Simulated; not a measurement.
Minus the highest occupied eigenvalue as an estimate of the ionisation energy, Ag40+ to Ag46+. The LB94 potential has the -1/r tail that LDA and GGA lack but no energy functional. Method: Dirac Kohn-Sham, LB94 model potential, spin-unpolarised, spherical densities, finite nucleus; open shells fill j = l - 1/2 first; Fermi nuclear charge, rms radius 4.5454 fm; computed with a radial shooting solver on a logarithmic mesh with Libxc functionals.

species,configuration,HOMO,-e(HOMO) (eV),<r> (bohr),"IE, NIST (eV)",kind
Ag40+,[He] 2s2 2p3,2p3/2,6133.4,0.113,6170,semi-emp.
Ag41+,[He] 2s2 2p2,2p1/2,6542.4,0.107,6551,semi-emp.
Ag42+,[He] 2s2 2p1,2p1/2,6759.5,0.106,6785,semi-emp.
Ag43+,[He] 2s2,2s1/2,7077.0,0.126,7082,semi-emp.
Ag44+,[He] 2s1,2s1/2,7258.2,0.125,7271.3,theory
Ag45+,[He],1s1/2,30055,0.0309,30097.3,theory
Ag46+,1s1,1s1/2,30785,0.0307,30965.8,theory

Reference values: NIST Atomic Spectra Database (exp. = measured, semi-emp. = semi-empirical, theory = theoretical value adopted there). Spin polarisation and multiplet splitting are left out.

Beside tabulated values, note that spin-unpolarised runs miss the spin-polarisation part of the exchange energy of open shells.

Cost: 7 timed runs behind this took 0.01 to 0.03 s of wall time each (median 0.02 s), on one thread (processor not recorded).
